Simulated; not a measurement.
`[BH2][Ga]1[CH2][SiH2][AlH]1`. Charge 0, multiplicity 1.

```xyz
12

B    -2.362    1.666    0.644
Ga   -0.903    0.425   -0.074
C     1.077    0.653   -0.368
Si    1.723   -1.068    0.076
Al   -0.420   -2.041   -0.626
H    -3.068    2.303   -0.087
H    -2.627    1.706    1.812
H     1.184    0.796   -1.453
H     1.544    1.503    0.132
H     3.111   -1.374   -0.384
H     1.738   -1.178    1.572
H    -0.996   -3.392   -1.245
```

Problem. What are the harmonic wavenumbers in cm⁻¹ at PBE0-D4/def2-TZVP (finite differences of forces, unscaled)? (Estimate.)

Solution. The program gave: 60, 71, 133, 177, 250, 274, 317, 360, 403, 459, 496, 513, 534, 579, 650, 684, 723, 849, 903, 928, 930, 1136, 1368, 1889, 2145, 2172, 2564, 2648, 3025, 3122.

Problem. Is this a minimum?

Solution. Yes, all 30 modes are real.

Problem. Give the ideal-gas thermochemistry at 298.15 K and 1 bar (rigid rotor, harmonic oscillator; point group C1, symmetry number 1).

Solution. Zero-point energy 181.6 kJ/mol; H(298) − E = 208.7 kJ/mol; entropy 396.7 J/(mol·K), of which translation 171.7, rotation 119.1, vibration 105.9; G(298) − E = 90.4 kJ/mol. Modes under 100 cm⁻¹ are hindered rotations or soft bends, so the harmonic entropy is rough.

Wall times of runs on this molecule (12 atoms): PBE0-D4/def2-TZVP relaxation, 1.7 min; PBE0-D4/def2-TZVP vibrational analysis, 4.5 min. They ran on 4 threads of Arm Neoverse V1. The hosts were shared with other jobs. The program was a development build.
